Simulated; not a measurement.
`B/C=N\BO` + H–F → `B/C=N\BF` + H₂O  (ligand exchange at a B–O bond)

Program: an electronic-structure code. Geometries: PBE0-D4/def2-TZVP. ΔE: electronic, gas phase. CCSD(T)/CBS is the MP2 limit (def2-TZVPP, def2-QZVPP) plus CCSD(T) − MP2 in def2-TZVPP, frozen cores. This one scheme is used for every species. Double bonds are as drawn, so ΔE can hold a change between cis and trans. DFT in def2-TZVPP. One conformer a species, not always the lowest. Close contacts that the SMILES don't draw, and that count in the energies: N···B 1.92 Å in `B/C=N\BO`; N···B 1.97 Å in `B/C=N\BF`.

`B/C=N\BO`:

Z-matrix (Å, degrees):
```
B
N 1 1.920
C 1 1.531 2 40.7
H 1 1.196 2 110.4 3 108.9
H 1 1.193 2 111.1 3 -111.1
B 2 1.411 1 100.6 3 -175.4
H 3 1.089 1 149.2 2 177.2
O 6 1.362 2 119.4 1 -99.2
H 6 1.199 2 117.4 1 86.1
H 8 0.958 6 112.1 2 -176.4
```

H–F:

Cartesian coordinates in Å:
```
F -0.299 0.026 0.348
H 0.299 -0.026 -0.348
```

`B/C=N\BF`:

```xyz
9

B     0.283   -1.248   -0.117
C     0.579   -0.170   -1.169
N     0.025    0.684   -0.434
B    -0.547    1.141    0.758
F    -1.866    1.290    0.845
H     1.092   -1.414    0.746
H    -0.758   -1.827   -0.154
H     1.032    0.060   -2.133
H     0.159    1.485    1.657
```

H₂O:

Z-matrix (Å, degrees):
```
O
H 1 0.960
H 1 0.960 2 105.1
```

```csv
level,ΔE (kJ/mol)
PBE-D4,-12.3
BLYP-D4,-18.2
r2SCANh-D4,-15.5
BHLYP-D4,-19.8
CAM-B3LYP-D4,-18.0
ωB97M-V,-15.1
r2SCAN0,-15.5
RPA@PBE/def2-TZVPP,-14.6
```

(1) What does CCSD(T)/CBS give? (An estimate is asked.)

Largest T1 diagnostic among the species: 0.016.

Results:

(1) The program gave: -13.8 kJ/mol. The listed levels differ from it by 1.5, -4.4, -1.7, -6.0, -4.2, -1.3, -1.7, -0.8 kJ/mol.

In def2-TZVPP, CCSD(T) changes the Hartree–Fock value by +14.9 kJ/mol (the triples alone add +2.0 kJ/mol) and MP2 changes it by +18.8 kJ/mol. Leaving LDA and LC-ωPBE aside and taking each functional with its dispersion term where it has one, the values, not all of them listed here, spread over 8.3 kJ/mol, from BHLYP-D4 to revPBE-D4. LDA lies +7.0 kJ/mol from PBE without D4.

CCSD(T)/CBS has its own doubt, a few kJ/mol and more with outer-core shells, so smaller differences from it don't rank the levels.

Wall-clock times of runs on species here (2 to 10 atoms): revPBE-D4/def2-TZVPP single point (4 runs), 0.15 to 2.6 s each; PBE-D4/def2-TZVPP single point (4 runs), 0.2 to 3.3 s each; CAM-B3LYP-D4/def2-TZVPP single point (4 runs), 0.2 to 3.9 s each; LC-wPBE/def2-TZVPP single point (2 runs), 2.7 to 3.3 s each; PBE0-D4/def2-TZVP relaxation (4 runs), 0.76 to 48 s each; PBE0-D4/def2-TZVP vibrational analysis (4 runs), 0.8 s to 2.8 min each. They ran on 2 threads of AMD EPYC 7B13 or Arm Neoverse V2 (where recorded). Some hosts were shared with other jobs. The program was a development build.
